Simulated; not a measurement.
Cost and result for the atomization energy of `C/C(F)=C1\O[SiH2]1` (11 atoms, 11 bonds).

```xyz
11

C    -0.405    1.694    0.806
C    -0.275    0.223    0.837
F    -0.583   -0.337    2.025
C     0.099   -0.568   -0.150
O     0.466   -0.201   -1.472
Si    0.556   -1.870   -1.248
H     0.253    2.154    1.548
H    -1.431    1.995    1.038
H    -0.141    2.067   -0.183
H     1.906   -2.467   -1.244
H    -0.446   -2.690   -1.958
```

Charge 0, multiplicity 1. The geometry is a stationary point of PBE0-D4/def2-TZVP. Program: an electronic-structure code. All runs use 4 threads of an Arm Neoverse V1 on a shared host. Times are those of one run each, without the atoms' runs, and a repeat can differ threefold. Electronic energies, without spin–orbit coupling; frozen cores. CCSD(T)/CBS adds CCSD(T) − MP2 in def2-TZVPP to the MP2 limit, and its time is that of the two runs behind it. T1 = 0.014. B3LYP takes the VWN-RPA correlation (the form of Gaussian; ORCA's B3LYP/G).

CCSD(T)/CBS is a level of theory with its own doubt, some kJ/mol a heavy atom from the limit and from the frozen cores, so smaller differences don't rank the functionals.

| level | functions | wall time | atomization (kJ/mol) | difference from CCSD(T)/CBS | per bond |
| --- | --- | --- | --- | --- | --- |
| PBE-D4/def2-TZVPP (with forces) | 267 | 2.7 s | 4501.3 | 151.5 | 13.8 |
| PBE0-D4/def2-TZVPP | 267 | 3.2 s | 4380.5 | 30.7 | 2.8 |
| B3LYP-D4/def2-TZVPP (with forces) | 267 | 5 s | 4349.8 | 0.0 | 0.0 |
| r2SCAN-D4/def2-TZVPP (with forces) | 267 | 5.5 s | 4387.2 | 37.4 | 3.4 |
| B2PLYP/def2-TZVPP | 267 | 6.5 s | 4309.9 | -39.9 | -3.6 |
| ωB97X-V/def2-TZVPP | 267 | 8.5 s | 4370.7 | 20.9 | 1.9 |
| ωB97M-V/def2-TZVPP (with forces) | 267 | 12 s | 4371.0 | 21.2 | 1.9 |
| MP2/def2-QZVPP | 505 | 26 s | 4417.6 | 67.8 | 6.2 |
| CCSD(T)/def2-TZVPP | 267 | 3.9 min | 4227.5 | -122.3 | -11.1 |
| CCSD(T)/CBS(def2) | – | 4.3 min | 4349.8 | 0.0 | 0.0 |

From PBE to PBE0 (25 % exact exchange), in def2-TZVPP and without D4, the atomization energy moves by −117.3 kJ/mol: exact exchange takes away binding that semilocal exchange gives to molecules. The D4 term adds +35.3 kJ/mol with B3LYP and +18.6 kJ/mol with PBE0; it sums over pairs of atoms, weighted by their polarisabilities, and B3LYP, whose exchange is more repulsive, gets the larger term. In def2-TZVPP, CCSD(T) changes the Hartree–Fock value by +1163.2 kJ/mol (the triples alone add +84.4 kJ/mol) and MP2 changes it by +1280.3 kJ/mol; breaking electron pairs costs correlation energy, which Hartree–Fock lacks.
